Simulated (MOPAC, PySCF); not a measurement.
C₅H₁₂O₄, SMILES `COC(OC)(OC)OC`, neutral singlet in the gas phase. 

Cartesian coordinates (Å):
```xyz
21

C     -0.3719    -0.9760     2.1182
O      0.1103     0.1140     1.3691
C      0.0000     0.0000     0.0000
O      0.4259     1.1857    -0.5588
C     -0.1977     2.3522    -0.0769
O     -1.3154    -0.2858    -0.2960
C     -1.6015    -0.5319    -1.6523
O      0.7792    -1.0139    -0.5143
C      2.1711    -0.8442    -0.3890
H     -1.4699    -1.0413     2.0718
H      0.0545    -1.9271     1.7587
H     -0.0573    -0.8089     3.1569
H      0.1037     2.5702     0.9593
H      0.1200     3.1737    -0.7325
H     -1.2959     2.2622    -0.1144
H     -1.1723    -1.4891    -1.9863
H     -2.6952    -0.5682    -1.7425
H     -1.2112     0.2743    -2.2952
H      2.6326    -1.7966    -0.6818
H      2.4526    -0.6094     0.6508
H      2.5385    -0.0398    -1.0447
```
Charge 0, multiplicity 1.

All levels are single points at this geometry (PBE0-D4/def2-SVP); Pople sets use spherical d functions. Orbital energies aren't observables, and empty levels follow the basis.

SVWN5/6-31G* in PySCF gives HOMO (eV) = -6.06.

### Question
Estimate the HOMO (eV) from each of these levels: B3LYP-D3(BJ)/def2-TZVP in PySCF; PBE0-D4/def2-TZVP in PySCF; B3LYP/3-21G in PySCF; B3LYP/6-311+G** in PySCF; B3LYP/6-31G* in PySCF; M06-2X/6-31G* in PySCF; PBE/6-31G* in PySCF; PM7 in MOPAC.

### Answer

| level | HOMO (eV) |
|---|---|
| B3LYP-D3(BJ)/def2-TZVP in PySCF | -7.72 |
| PBE0-D4/def2-TZVP in PySCF | -7.96 |
| B3LYP/3-21G in PySCF | -7.12 |
| B3LYP/6-311+G** in PySCF | -7.76 |
| B3LYP/6-31G* in PySCF | -7.38 |
| M06-2X/6-31G* in PySCF | -9.35 |
| PBE/6-31G* in PySCF | -5.94 |
| PM7 in MOPAC | -10.55 |
